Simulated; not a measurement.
Input (PBE0/def2-TZVPD):

Input:
```yaml
crystal:
  periodic: [false, false, false]
  atoms:
    - {symbol: La, position_ang: [0.11213516, -0.10382619, 0.13943603]}
    - {symbol: O, position_ang: [1.06146195, 0.53346700, -1.54983025]}
    - {symbol: O, position_ang: [-1.86042500, 0.20629463, 0.55634853]}
basis:
  gaussian:
    orbitals: def2-TZVPD
hamiltonian:
  xc: {name: PBE0}
total_charge: 1
magnetization: {spin_polarized: true, initial_magnetization: 2}
```

End of the output:

```
integrals: 0.04 GiB planned
756 factors; their error is unknown
mean field: 0.48 GiB planned
mean field evaluation 1: about -4920.7321 eV, gradient 7.5e1 eV
mean field evaluation 2: about -4660.9217 eV, gradient 2.0e2 eV
mean field evaluation 4: about -4941.4715 eV, gradient 5.4e0 eV
mean field evaluation 8: about -4941.7144 eV, gradient 3.4e-1 eV
mean field evaluation 16: about -4941.7483 eV, gradient 1.8e-2 eV
mean field evaluation 32: about -4941.7491 eV, gradient 1.4e-1 eV
mean field evaluation 64: about -4941.7484 eV, gradient 5.8e-5 eV
mean field -4941.76861610 eV, -181.6066469908 hartree, gradient 7.9e-6 eV, S^2 2.018270; 6 other end points of the search recorded, 0 dependent functions left out
reference -4941.76865724 eV, -181.6066485023 hartree; 14, 12 occupied and 109, 111 virtual orbitals, 756 factors
Total energy: -4941.76865724 eV, -181.6066485023 hartree
```

This state (charge 1, triplet) is run at the relaxed geometry of the species with charge 0 and multiplicity 2.
